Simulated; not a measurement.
Program: an electronic-structure code.

Input file:

```yaml
crystal:
  periodic: [false, false, false]
  atoms:
    - { symbol: Ga, position_ang: [-0.022489, -0.124991, -3.4e-05] }
    - { symbol: "N", position_ang: [-0.087353, 0.126712, 1.848652] }
    - { symbol: H, position_ang: [-0.857643, -0.282999, 2.347164] }
    - { symbol: H, position_ang: [0.752563, -0.049828, 2.371336] }
    - { symbol: "N", position_ang: [1.589735, -0.034519, -0.827265] }
    - { symbol: H, position_ang: [1.700643, -0.015208, -1.821289] }
    - { symbol: H, position_ang: [2.420341, 0.289002, -0.372924] }
    - { symbol: "N", position_ang: [-1.563985, -0.516221, -0.872893] }
    - { symbol: H, position_ang: [-2.465608, -0.474904, -0.441283] }
    - { symbol: H, position_ang: [-1.649091, -0.525208, -1.869588] }
    - { symbol: F, position_ang: [-0.453176, 2.73918, 1.359321] }
    - { symbol: H, position_ang: [-0.338537, 1.894682, 1.720303] }
basis:
  gaussian: { orbitals: def2-SVP }
hamiltonian:
  xc: hf
neb:
  order_check: false
  images: 9
  f_tol: 0.05
  max_iterations: 8
  max_displacement: 0.5
  optimiser: fire
  final_atoms:
    - { symbol: Ga, position_ang: [-0.1111207, 0.6042879, -0.12720171] }
    - { symbol: "N", position_ang: [-0.13439894, 0.27885667, 1.98369001] }
    - { symbol: H, position_ang: [-0.89533923, -0.33054386, 2.23614013] }
    - { symbol: H, position_ang: [0.73108861, -0.13700746, 2.28710696] }
    - { symbol: "N", position_ang: [1.59921534, 0.06001007, -0.58115255] }
    - { symbol: H, position_ang: [1.7241571, -0.60346805, -1.32269416] }
    - { symbol: H, position_ang: [2.30775734, 0.76535093, -0.66635558] }
    - { symbol: "N", position_ang: [-1.61863933, -0.31964829, -0.67720142] }
    - { symbol: H, position_ang: [-1.5370856, -1.01781119, -1.39245328] }
    - { symbol: H, position_ang: [-2.45630895, 0.2072328, -0.84330765] }
    - { symbol: F, position_ang: [-0.32932166, 2.3557096, 0.09264653] }
    - { symbol: H, position_ang: [-0.25460396, 1.16272889, 2.45228273] }
  initial_path:
    images:
      - { positions_ang: [[-0.022489, -0.124991, -3.4e-05], [-0.087353, 0.126712, 1.848652], [-0.857643, -0.282999, 2.347164], [0.752563, -0.049828, 2.371336], [1.589735, -0.034519, -0.827265], [1.700643, -0.015208, -1.821289], [2.420341, 0.289002, -0.372924], [-1.563985, -0.516221, -0.872893], [-2.465608, -0.474904, -0.441283], [-1.649091, -0.525208, -1.869588], [-0.453176, 2.73918, 1.359321], [-0.338537, 1.894682, 1.720303]] }
      - { positions_ang: [[-0.01636861, -0.10142469, 0.00175982], [-0.07021991, 0.11525581, 1.93644705], [-0.8607527, -0.26799151, 2.44243256], [0.77510241, 0.03662391, 2.45929673], [1.60839149, -0.02632433, -0.85178654], [1.79565053, -0.19340392, -1.69083579], [2.35830861, 0.41651588, -0.54980356], [-1.58288712, -0.4300981, -0.89054439], [-2.43352312, -0.56319225, -0.52049685], [-1.704688, -0.27975654, -1.81921846], [-0.48769964, 2.55192261, 1.20272318], [-0.35591394, 1.76757112, 1.72152625]] }
      - { positions_ang: [[-0.01024823, -0.07785839, 0.00355365], [-0.05308682, 0.10379963, 2.0242421], [-0.86386241, -0.25298401, 2.53770112], [0.79764182, 0.12307582, 2.54725747], [1.62704799, -0.01812966, -0.87630808], [1.89065806, -0.37159984, -1.56038257], [2.29627623, 0.54402976, -0.72668312], [-1.60178923, -0.3439752, -0.90819579], [-2.40143825, -0.65148049, -0.59971071], [-1.76028499, -0.03430508, -1.76884892], [-0.52222329, 2.36466523, 1.04612535], [-0.37329088, 1.64046024, 1.7227495]] }
      - { positions_ang: [[-0.00412784, -0.05429208, 0.00534747], [-0.03595373, 0.09234344, 2.11203715], [-0.86697211, -0.23797652, 2.63296967], [0.82018123, 0.20952773, 2.6352182], [1.64570448, -0.00993498, -0.90082962], [1.9856656, -0.54979576, -1.42992936], [2.23424384, 0.67154363, -0.90356268], [-1.62069135, -0.2578523, -0.92584718], [-2.36935337, -0.73976874, -0.67892456], [-1.81588199, 0.21114638, -1.71847937], [-0.55674693, 2.17740784, 0.88952753], [-0.39066781, 1.51334936, 1.72397274]] }
      - { positions_ang: [[0.00199254, -0.03072577, 0.0071413], [-0.01882064, 0.08088725, 2.1998322], [-0.87008181, -0.22296903, 2.72823823], [0.84272064, 0.29597963, 2.72317894], [1.66436097, -0.00174031, -0.92535115], [2.08067313, -0.72799169, -1.29947615], [2.17221145, 0.79905751, -1.08044224], [-1.63959347, -0.1717294, -0.94349858], [-2.3372685, -0.82805698, -0.75813841], [-1.87147899, 0.45659784, -1.66810983], [-0.59127057, 1.99015046, 0.7329297], [-0.40804475, 1.38623848, 1.72519599]] }
      - { positions_ang: [[0.00811293, -0.00715946, 0.00893512], [-0.00168755, 0.06943106, 2.28762725], [-0.87319152, -0.20796154, 2.82350679], [0.86526004, 0.38243154, 2.81113967], [1.68301746, 0.00645436, -0.94987269], [2.17568066, -0.90618761, -1.16902293], [2.11017907, 0.92657139, -1.2573218], [-1.65849559, -0.0856065, -0.96114997], [-2.30518362, -0.91634523, -0.83735226], [-1.92707599, 0.7020493, -1.61774029], [-0.62579422, 1.80289307, 0.57633188], [-0.42542169, 1.25912761, 1.72641924]] }
      - { positions_ang: [[-0.0157338, 0.11513001, -0.01829225], [-0.02822983, 0.11131619, 2.22683981], [-0.87762106, -0.232478, 2.70603346], [0.83842576, 0.27854374, 2.70633313], [1.66625704, 0.0171655, -0.87612866], [2.08537595, -0.8456437, -1.19975718], [2.14969472, 0.8943273, -1.13912856], [-1.65052433, -0.13241485, -0.90436026], [-2.15156402, -0.93663842, -0.94837247], [-2.03292258, 0.603086, -1.46285376], [-0.56649971, 1.91345638, 0.47959481], [-0.39125814, 1.23984786, 1.87159194]] }
      - { positions_ang: [[-0.03958052, 0.23741948, -0.04551961], [-0.05477211, 0.15320131, 2.16605236], [-0.8820506, -0.25699447, 2.58856013], [0.81159147, 0.17465594, 2.60152659], [1.64949661, 0.02787664, -0.80238464], [1.99507124, -0.78509978, -1.23049142], [2.18921038, 0.86208321, -1.02093531], [-1.64255308, -0.17922321, -0.84757055], [-1.99794441, -0.95693161, -1.05939267], [-2.13876917, 0.5041227, -1.30796723], [-0.5072052, 2.02401968, 0.38285774], [-0.3570946, 1.22056812, 2.01676464]] }
      - { positions_ang: [[-0.06342725, 0.35970895, -0.07274698], [-0.08131439, 0.19508643, 2.10526491], [-0.88648015, -0.28151093, 2.47108679], [0.78475718, 0.07076814, 2.49672005], [1.63273619, 0.03858779, -0.72864061], [1.90476652, -0.72455587, -1.26122567], [2.22872603, 0.82983912, -0.90274207], [-1.63458183, -0.22603157, -0.79078084], [-1.84432481, -0.97722481, -1.17041288], [-2.24461577, 0.4051594, -1.15308071], [-0.44791069, 2.13458299, 0.28612067], [-0.32293105, 1.20128838, 2.16193733]] }
      - { positions_ang: [[-0.08727398, 0.48199843, -0.09997434], [-0.10785666, 0.23697155, 2.04447746], [-0.89090969, -0.3060274, 2.35361346], [0.7579229, -0.03311966, 2.3919135], [1.61597576, 0.04929893, -0.65489658], [1.81446181, -0.66401196, -1.29195991], [2.26824169, 0.79759502, -0.78454883], [-1.62661058, -0.27283993, -0.73399113], [-1.69070521, -0.997518, -1.28143308], [-2.35046236, 0.3061961, -0.99819418], [-0.38861617, 2.24514629, 0.1893836], [-0.2887675, 1.18200863, 2.30711003]] }
      - { positions_ang: [[-0.1111207, 0.6042879, -0.12720171], [-0.13439894, 0.27885667, 1.98369001], [-0.89533923, -0.33054386, 2.23614013], [0.73108861, -0.13700746, 2.28710696], [1.59921534, 0.06001007, -0.58115255], [1.7241571, -0.60346805, -1.32269416], [2.30775734, 0.76535093, -0.66635558], [-1.61863933, -0.31964829, -0.67720142], [-1.5370856, -1.01781119, -1.39245328], [-2.45630895, 0.2072328, -0.84330765], [-0.32932166, 2.3557096, 0.09264653], [-0.25460396, 1.16272889, 2.45228273]] }
  spring: -5.0
```

Launched with:

```bash
$ dft run input.yaml --threads 2 --pin off --max-ram 3072MiB --backend cpu --events-out ev --progress --plain --runs-dir out
```

Problem. What happens when this is run?

Solution. The input was rejected before any iteration.

```
Error: invalid value for `neb.spring`: must be finite and > 0; got -5 eV/Å²
```

Run time: the run behind this (12 atoms in its input) lasted 0.03 s of wall time on 2 threads of Arm Neoverse V1. The host was shared, so the time is rough. The program was a development build.
